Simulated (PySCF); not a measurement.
**Electron correlation in Rh⁻ (rhodium, charge -1)**

[Kr] 4d8 5s2, high-spin 3F determinant. Computed with PySCF 2.14 in x2c-TZVPPall with one added diffuse shell each of s, p, d, f type (9s7p7d3f1g, 95 functions), with the spin-free X2C one-electron Hamiltonian (Gaussian nucleus). Frozen: [Ar] 3d10; 18 electrons correlated.

| level | correlation energy (mhartree) |
| --- | --- |
| CCSD | -574.25 |
| (T) | -23.32 |
| CCSD(T) | -597.57 |

Diagnostics: T1 = 0.048, D1 = 0.2601, largest double amplitude 0.091.

Task: Is a single reference adequate?

Result: Not fully. T1 exceeds 0.03, a sign that the reference determinant is poor.

This basis was not built for core-valence correlation, so the inner-shell part is incomplete.
